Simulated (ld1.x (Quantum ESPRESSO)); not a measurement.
**Scattering properties, PAW potential for Co**

```json
{
 "Element": "cobalt",
 "Generator": "ld1.x (Quantum ESPRESSO) 7.5",
 "Type": "PAW",
 "Functional": "PBE",
 "Relativity": "scalar-relativistic",
 "Frozen core": "[Ne] 3s2",
 "Valence charge": "15",
 "Reference configuration": "3p6 3d7 4s2 4p0",
 "Partial waves": "4s (bound): rcut 2.05, rcutus 2.40 bohr; 4s channel at 1 Ry: rcut 2.05, rcutus 2.40 bohr; 3p (bound): rcut 1.15, rcutus 1.40 bohr; 4p (bound, empty): rcut 1.15, rcutus 1.40 bohr; 3d (bound): rcut 1.35, rcutus 1.50 bohr; 3d channel at 0.65 Ry: rcut 1.35, rcutus 1.50 bohr; 4f channel at -0.15 Ry: rcut 1.40, rcutus 1.85 bohr",
 "Local potential": "all-electron potential smoothed inside 2.30 bohr (lloc = -1)",
 "Core correction": "Bessel-smoothed model core, default radius (core density twice the valence density)",
 "Augmentation charge": "PSQ, inside the norm-conserving radii"
}
```

The phase is arctan(r·u′/u) with u = r·R(r), unwrapped; energies in Ry, scanned from -7 to 5 Ry. A pole is an energy at which the radial function vanishes at the test radius. The pseudo phase is shifted by a multiple of π to meet the all-electron one at the reference energy, and phase errors are pseudo minus all-electron; the curves can meet again beyond the range given. Levels narrower than the energy grid can be missing from the lists of poles.

| channel | radius (bohr) | reference energy (Ry) | poles, all-electron | poles, pseudo | unbroken range about the reference energy with phases within 0.05 rad | phase error 1 Ry above the reference energy (rad) |
| --- | --- | --- | --- | --- | --- | --- |
| s | 2.61 | -0.40 | 1.31 | 1.31 | below 3.8 | -0.000 |
| p | 2.61 | -0.09 | -4.81, 2.32 | -4.81, 2.33 | the whole range | +0.001 |
| d | 2.61 | -0.60 | -0.50, 4.09 | -0.50, 4.13 | the whole range | +0.000 |
| f | 2.61 | -0.15 | 4.81 | 4.90 | the whole range | +0.000 |

Phases in the p channel:

```
E (Ry)  all-electron  pseudo
 -7.00         1.420   1.420
 -6.48         1.414   1.414
 -5.96         1.406   1.406
 -5.44         1.395   1.395
 -4.92         1.359   1.359
 -4.40        -1.756  -1.756
 -3.88        -1.774  -1.774
 -3.36        -1.792  -1.792
 -2.84        -1.815  -1.815
 -2.32        -1.847  -1.847
 -1.80        -1.891  -1.891
 -1.28        -1.964  -1.964
 -0.76        -2.101  -2.101
 -0.24        -2.452  -2.452
  0.28        -3.479  -3.479
  0.80        -4.270  -4.269
  1.32        -4.527  -4.526
  1.84        -4.645  -4.644
  2.36        -4.717  -4.716
  2.88        -4.774  -4.771
  3.40        -4.826  -4.822
  3.92        -4.887  -4.879
  4.44        -4.971  -4.956
  4.96        -5.124  -5.084
```

The calculation behind this took 3.1 s of wall time on one thread (processor not recorded).
